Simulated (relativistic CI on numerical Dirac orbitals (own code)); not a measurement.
**Sensitivity of the levels of Lr⁸¹⁺ to α and to the nuclear radius**

These numbers are calculated, not measured: Dirac-Coulomb-Breit CI, KLI orbitals optimised for each configuration, derivatives by finite differences, unscaled Slater integrals, QED left out (own radial code, finite nucleus).

Configurations in the expansion (outside the closed core [Ne] 3s2): 3p6 3d4, 3p5 3d5, 3p4 3d6, 3p6 3d3 4p, 3p6 3d2 4s2, 3p6 3d2 4s 4p. Levels of other configurations are missing.

With x = (α/α₀)² − 1 an excitation energy changes as ω = ω₀ + qx; K = 2q/ω₀ is the relative enhancement. Terms are leading LS components, so labels can repeat. The field-shift factor is F = δν/δ⟨r²⟩ for the transition from the lowest level.

Lowest level 3p6 3d4 3P_0.

```tsv
Level	ω₀ (cm⁻¹)	q (cm⁻¹)	F (GHz/fm²)
3p6 3d4 5D_1	2648171	2.869e+06	402
3p6 3d4 1G_4	2772432	2.824e+06	404
3p6 3d4 1D_2	2847200	2.861e+06	408
3p6 3d4 3F_3	2882533	2.857e+06	409
3p6 3d4 5D_2	5390003	5.732e+06	806
3p6 3d4 5D_0	5407075	5.749e+06	810
3p6 3d4 3H_4	5422406	5.708e+06	807
3p6 3d4 5D_3	5460988	5.729e+06	809
3p6 3d4 3H_5	5474454	5.681e+06	808
3p6 3d4 1I_6	5494632	5.652e+06	807
3p6 3d4 3D_1	5583785	5.742e+06	814
3p6 3d4 3F_3	5588922	5.708e+06	812
3p6 3d4 3G_4	5596155	5.693e+06	812
```

At this charge energies of transitions that change n are usually good to better than 1 %, and those within a shell (Δn = 0) to a few per cent.

Task: Which transition from the lowest level has the largest |K|?

Result: 3p6 3d4 5D_1 at 2648171 cm⁻¹, K = 2.17.
